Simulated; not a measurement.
**Nudged elastic band run: Al₁₆O**

The input (input.yaml):

```yaml
crystal:
  lattice:
    - [5.727565, 0.0, 0.0]
    - [0.0, 5.727565, 0.0]
    - [0.0, 0.0, 17.075]
  atoms:
    - { symbol: Al, position: [0.25, 0.25, 0.0585652] }
    - { symbol: Al, position: [0.75, 0.25, 0.0585652] }
    - { symbol: Al, position: [0.25, 0.75, 0.0585652] }
    - { symbol: Al, position: [0.75, 0.75, 0.0585652] }
    - { symbol: Al, position: [-0.00179547, -3.686e-05, 0.17574489] }
    - { symbol: Al, position: [0.5022386, -2.347e-05, 0.17570392] }
    - { symbol: Al, position: [-0.00062638, 0.50000221, 0.17296025] }
    - { symbol: Al, position: [0.50083375, 0.50003654, 0.17292019] }
    - { symbol: Al, position: [0.25036382, 0.2580623, 0.29314063] }
    - { symbol: Al, position: [0.75020349, 0.26103595, 0.29233359] }
    - { symbol: Al, position: [0.25032841, 0.7417636, 0.29317734] }
    - { symbol: Al, position: [0.75022447, 0.73895219, 0.2923453] }
    - { symbol: Al, position: [0.00485791, 2.991e-05, 0.40117977] }
    - { symbol: Al, position: [0.49560638, -3.047e-05, 0.40127665] }
    - { symbol: Al, position: [-0.00079698, 0.49995848, 0.41784293] }
    - { symbol: Al, position: [0.50430369, 0.49992331, 0.41798318] }
    - { symbol: O, position: [-0.24805063, 0.50042608, 0.478651] }
basis:
  ecutwfc: 420.0
kpoints:
  mp_grid: { grid: [3, 3, 1] }
hamiltonian:
  xc: pbe
  dispersion: d3bj
scf:
  occupations: { method: fermi_dirac, width: 0.15 }
  lower_state_search: "off"
neb:
  images: 5
  f_tol: 0.03
  initial_path: linear
  max_iterations: 24
  constraints: [{ sites: [0, 1, 2, 3] }]
  final_atoms:
    - { symbol: Al, position: [0.25, 0.25, 0.0585652] }
    - { symbol: Al, position: [0.75, 0.25, 0.0585652] }
    - { symbol: Al, position: [0.25, 0.75, 0.0585652] }
    - { symbol: Al, position: [0.75, 0.75, 0.0585652] }
    - { symbol: Al, position: [-0.00062638, 2.2e-06, 0.17296025] }
    - { symbol: Al, position: [0.50083375, 3.653e-05, 0.17292019] }
    - { symbol: Al, position: [-0.00179547, 0.49996313, 0.17574489] }
    - { symbol: Al, position: [0.5022386, 0.49997652, 0.17570392] }
    - { symbol: Al, position: [0.25032841, 0.24176359, 0.29317734] }
    - { symbol: Al, position: [0.75022447, 0.23895218, 0.2923453] }
    - { symbol: Al, position: [0.25036382, 0.75806229, 0.29314063] }
    - { symbol: Al, position: [0.75020349, 0.76103594, 0.29233359] }
    - { symbol: Al, position: [-0.00079698, -4.153e-05, 0.41784293] }
    - { symbol: Al, position: [0.50430369, -7.67e-05, 0.41798318] }
    - { symbol: Al, position: [0.00485791, 0.5000299, 0.40117977] }
    - { symbol: Al, position: [0.49560638, 0.49996952, 0.40127665] }
    - { symbol: O, position: [-0.24805063, 1.00042607, 0.478651] }
  order_check: false
```

Launched with:

```bash
$ dft run input.yaml --threads 1 --pin off --max-ram 3072MiB --backend cpu --events-out ev --progress --plain --runs-dir out
```

Output, in part (warnings, iteration lines):

```
NEB end point (image 0): max|allowed force component| = 5.698e-3 eV/Å (the criterion of neb.relax_end_points is 1.000e-2)
NEB end point (image 6): max|allowed force component| = 5.700e-3 eV/Å (the criterion of neb.relax_end_points is 1.000e-2)
NEB iter   1: max|band force component| = 2.120e0 eV/Å  barrier→ = 1.3737 eV  barrier← = 1.3737 eV  Δτ_max = 0.2000 Å  (53 SCF iters)
NEB iter   2: max|band force component| = 1.136e0 eV/Å  barrier→ = 0.8656 eV  barrier← = 0.8656 eV  Δτ_max = 0.2000 Å  (32 SCF iters)
NEB iter   3: max|band force component| = 9.307e-1 eV/Å  barrier→ = 0.7940 eV  barrier← = 0.7940 eV  Δτ_max = 0.0929 Å  (33 SCF iters)
NEB iter   4: max|band force component| = 2.445e-1 eV/Å  barrier→ = 0.7768 eV  barrier← = 0.7768 eV  CI = image 3  Δτ_max = 0.0191 Å  (28 SCF iters)
NEB iter   5: max|band force component| = 3.772e-2 eV/Å  barrier→ = 0.7757 eV  barrier← = 0.7757 eV  CI = image 3  Δτ_max = 0.0107 Å  (25 SCF iters)
NEB iter   6: max|band force component| = 4.267e-2 eV/Å  barrier→ = 0.7752 eV  barrier← = 0.7752 eV  CI = image 3  Δτ_max = 0.0053 Å  (23 SCF iters)
NEB iter   7: max|band force component| = 5.739e-2 eV/Å  barrier→ = 0.7750 eV  barrier← = 0.7750 eV  CI = image 3  Δτ_max = 0.0053 Å  (20 SCF iters)
NEB iter   8: max|band force component| = 7.161e-2 eV/Å  barrier→ = 0.7746 eV  barrier← = 0.7746 eV  CI = image 3  Δτ_max = 0.0107 Å  (20 SCF iters)
NEB iter   9: max|band force component| = 9.968e-2 eV/Å  barrier→ = 0.7737 eV  barrier← = 0.7737 eV  CI = image 3  Δτ_max = 0.0214 Å  (25 SCF iters)
NEB iter  10: max|band force component| = 1.559e-1 eV/Å  barrier→ = 0.7710 eV  barrier← = 0.7710 eV  CI = image 3  Δτ_max = 0.0428 Å  (25 SCF iters)
NEB iter  11: max|band force component| = 2.693e-1 eV/Å  barrier→ = 0.7618 eV  barrier← = 0.7618 eV  CI = image 3  Δτ_max = 0.0859 Å  (30 SCF iters)
NEB iter  12: max|band force component| = 4.820e-1 eV/Å  barrier→ = 0.7287 eV  barrier← = 0.7287 eV  CI = image 3  Δτ_max = 0.1738 Å  (30 SCF iters)
NEB iter  13: max|band force component| = 7.939e-1 eV/Å  barrier→ = 0.6143 eV  barrier← = 0.6143 eV  CI = image 3  Δτ_max = 0.2000 Å  (35 SCF iters)
NEB iter  14: max|band force component| = 2.086e0 eV/Å  barrier→ = 0.4530 eV  barrier← = 0.4530 eV  CI = image 3  Δτ_max = 0.1001 Å  (35 SCF iters)
NEB iter  15: max|band force component| = 7.228e-1 eV/Å  barrier→ = 0.3685 eV  barrier← = 0.3685 eV  CI = image 3  Δτ_max = 0.1993 Å  (33 SCF iters)
NEB iter  16: max|band force component| = 5.203e-1 eV/Å  barrier→ = 0.2222 eV  barrier← = 0.2222 eV  CI = image 3  Δτ_max = 0.1989 Å  (31 SCF iters)
NEB iter  17: max|band force component| = 4.618e-1 eV/Å  barrier→ = 0.1170 eV  barrier← = 0.1170 eV  CI = image 3  Δτ_max = 0.2000 Å  (33 SCF iters)
NEB iter  18: max|band force component| = 2.404e-1 eV/Å  barrier→ = 0.0503 eV  barrier← = 0.0503 eV  CI = image 1  Δτ_max = 0.1998 Å  (35 SCF iters)
NEB iter  19: max|band force component| = 3.589e-1 eV/Å  barrier→ = 0.0485 eV  barrier← = 0.0485 eV  CI = image 1  Δτ_max = 0.1002 Å  (34 SCF iters)
NEB iter  20: max|band force component| = 8.158e-1 eV/Å  barrier→ = 0.0522 eV  barrier← = 0.0522 eV  CI = image 4  Δτ_max = 0.2000 Å  (29 SCF iters)
NEB iter  21: max|band force component| = 6.008e-1 eV/Å  barrier→ = 0.1172 eV  barrier← = 0.1172 eV  CI = image 4  Δτ_max = 0.2000 Å  (35 SCF iters)
NEB iter  22: max|band force component| = 6.917e-1 eV/Å  barrier→ = 0.1802 eV  barrier← = 0.1802 eV  CI = image 4  Δτ_max = 0.1026 Å  (35 SCF iters)
NEB iter  23: max|band force component| = 5.702e-1 eV/Å  barrier→ = 0.1431 eV  barrier← = 0.1431 eV  CI = image 4  Δτ_max = 0.2000 Å  (32 SCF iters)
NEB iter  24: max|band force component| = 7.423e-1 eV/Å  barrier→ = 0.0896 eV  barrier← = 0.0896 eV  CI = image 4  Δτ_max = 0.2000 Å  (35 SCF iters)
Error: NEB band did not converge after 24 iterations: max|band force component| = 7.42e-1 eV/Å (threshold 3.0e-2); raise `neb.max_iterations` in a new run, which can start from the last band evaluated (`neb.initial_path`, with `crystal.atoms` and `neb.final_atoms` set to its first and last images), …
```

It did not converge within its limit. The band didn't meet its force threshold, so its energies are provisional: the largest band force was still 0.74 eV/Å, and over the last iterations the top moved between 0.09 and 0.18 eV. Neighbouring images lie up to 2.5 Å apart, so the band is torn or far too coarse. Inner images lie below an end point, which means an intermediate or an end that isn't the lowest structure nearby. Limits of this set-up: coarse k mesh, thin slab, slab without dipole correction.

Final band (atoms are numbered from 1 in the order of the input):

```json
{"image": "0", "path coordinate (Å)": "0.00", "energy (eV)": "0.000", "Al15–O17 (Å)": "1.76", "Al16–O17 (Å)": "1.76", "Al13–O17 (Å)": "3.47"}
{"image": "1", "path coordinate (Å)": "1.22", "energy (eV)": "-0.084", "Al15–O17 (Å)": "1.82", "Al16–O17 (Å)": "1.87", "Al13–O17 (Å)": "2.07"}
{"image": "2", "path coordinate (Å)": "2.43", "energy (eV)": "-0.152", "Al15–O17 (Å)": "1.83", "Al16–O17 (Å)": "2.01", "Al13–O17 (Å)": "1.89"}
{"image": "3", "path coordinate (Å)": "3.65", "energy (eV)": "0.032", "Al15–O17 (Å)": "1.74", "Al16–O17 (Å)": "3.34", "Al13–O17 (Å)": "1.75"}
{"image": "4", "path coordinate (Å)": "4.87", "energy (eV)": "0.090", "Al15–O17 (Å)": "1.80", "Al16–O17 (Å)": "3.47", "Al13–O17 (Å)": "1.77"}
{"image": "5", "path coordinate (Å)": "7.13", "energy (eV)": "0.007", "Al15–O17 (Å)": "2.08", "Al16–O17 (Å)": "3.52", "Al13–O17 (Å)": "1.82"}
{"image": "6", "path coordinate (Å)": "9.58", "energy (eV)": "0.000", "Al15–O17 (Å)": "3.47", "Al16–O17 (Å)": "3.48", "Al13–O17 (Å)": "1.76"}
```

Time of the run: 18 min on 1 thread of Arm Neoverse V2, on a shared host, peak memory 0.86 GiB.
